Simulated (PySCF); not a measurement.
**Correlation energy of Po+ (polonium, charge +1)**

[Xe] 4f14 5d10 6s2 6p3, high-spin 4S determinant. Computed with PySCF 2.14 in x2c-TZVPPall, with scalar relativity by spin-free X2C-1e. Frozen: [Kr] 4d10 4f14; 23 electrons correlated.

```tsv
level	correlation energy (mhartree)
CCSD	-492.49
(T)	-8.57
CCSD(T)	-501.06
```

Diagnostics: T1 = 0.0043, D1 = 0.0166, largest double amplitude 0.035.

**Question.** Is a single reference adequate?

**Answer.** Yes, within this model without spin-orbit coupling: T1 lies below 0.03 and no double amplitude reaches 0.07.

This basis was not built for core-valence correlation, so the inner-shell part is incomplete.

Spin-orbit coupling is strong in this species, so the high-spin LS determinant is a model state.
